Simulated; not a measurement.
All-electron atom: Th+ in [Rn] 6d1 7s1 7p1 (not the ground configuration). Calculated with a radial shooting solver on a logarithmic mesh with Libxc functionals: Dirac Kohn-Sham, HCTH/407, spin-unpolarised, spherical densities, point nucleus; open shells fill j = l - 1/2 first.

Spin-orbit splittings of the eigenvalues, e(l+1/2) - e(l-1/2), with zeta = 2 splitting/(2l+1) and mean radii in bohr:

shell  occ.  splitting (eV)  zeta (eV)  <r> j=l-1/2  <r> j=l+1/2
2p        6            3434       2289      0.04745      0.05741
3p        6           787.1      524.7       0.1430       0.1609
3d       10           161.7      64.68       0.1389       0.1442
4p        6           203.2      135.5       0.3300       0.3661
4d       10           37.65      15.06       0.3638       0.3748
4f       14           9.623      2.749       0.3667       0.3722
5p        6           46.77      31.18       0.7273       0.8061
5d       10           6.912      2.765       0.9102       0.9384
6p        6           8.099      5.399        1.700        1.912
6d        1          0.6734     0.2694        2.733        2.845
7p        1          0.9876     0.6584        4.504        5.052
7d        0         0.09631    0.03852        7.288        7.420

Run time: the run behind this needed 0.24 s of wall time on one thread (processor not recorded).
